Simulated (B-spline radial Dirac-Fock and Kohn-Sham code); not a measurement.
Model: Dirac-Fock energy differences between relaxed states, corrected for Breit and QED terms. Program: an atomic code on a B-spline grid. The model has no electron correlation.

Question: An atom or ion in its tabulated ground configuration has these computed binding energies (the last is its least bound level). Which is it?

```tsv
level	binding energy (eV)
3p1/2	8482.7
4s	3002.6
4p1/2	2786.2
4p3/2	2307.8
5p1/2	1139.1
5p3/2	998.5
5d	835.7
```

Answer: Rf²⁷⁺: Z = 104 with 77 electrons, [Xe] 4f14 5d9.

Question: An atom or ion in its tabulated ground configuration has these computed binding energies (the last is its least bound level). Which is it?

```csv
level,binding energy (eV)
L2,8233.3
L3,7870.8
M1,3484.6
```

Answer: Cs⁴⁴⁺: Z = 55 with 11 electrons, [Ne] 3s1.

Question: An atom or ion in its tabulated ground configuration has these computed binding energies (the last is its least bound level). Which is it?

```
level  binding energy (eV)
   L2              12779.4
   M1               3761.0
   M2               3506.6
   M5               2704.5
   N3               1195.5
   N5                997.6
 N6,7                783.1
```

Answer: Re²⁵⁺: Z = 75 with 50 electrons, [Kr] 4d10 4f4.

Question: An atom or ion in its tabulated ground configuration has these computed binding energies (the last is its least bound level). Which is it?

```
level  binding energy (eV)
    K               9878.1
   L1               1421.6
   L3               1243.5
   M1                336.0
   M2                282.8
   M3                279.1
 M4,5                200.9
```

Answer: Zn⁸⁺: Z = 30 with 22 electrons, [Ar] 3d4. The hydrogen-like estimate √(E/Ry) = 26.9 for the K level lies 3.1 below Z; the outermost level, at 200.9 eV, fixes the charge.
